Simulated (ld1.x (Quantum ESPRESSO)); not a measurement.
# Configuration tests for Fe (TM)

ld1.x (Quantum ESPRESSO) 7.5 input, shortened:

```
&input
   title='Fe', zed=26., rel=1, dft='BP', iswitch=3,
   config='[Ar] 3d6 4s2 4p0'
 /
 &inputp
   pseudotype=2, tm=.true., lloc=-1, rcloc=2.55,
   nlcc=.false.
 /
3
4S  1  0   2.00   0.00  2.70  2.70  0.0
4P  2  1   0.00   0.00  3.45  3.45  0.0
3D  3  2   6.00   0.00  1.85  1.85  0.0
 &test
   configts(1)='3d6 4s2 4p0'
 /
```

Energies are relative to the spin-unpolarised reference configuration 3d6 4s2 4p0; without spin polarisation the order of configurations can differ from experiment.

```tsv
valence configuration	charge	ΔE all-electron (eV)	error AE − PS (meV)
3d6 4s1 4p0	+1	8.922	+1.2
3d6 4s0 4p0	+2	25.228	+1.2
3d5 4s0 4p0	+3	59.516	-187
3d7 4s1 4p0	0	-0.765	-92
3d5 4s2 4p0	+1	14.351	-41
3d4 4s0 4p0	+4	112.653	-636
3d6 4s0 4p2	0	8.527	+11
```

ld1.x printed “convergence not achieved” for 3 of the counted tests; their residual had stalled under 1e-8, short of the target of 1e-14.

Run time: the run behind this took 3.3 s on one thread (processor not recorded).
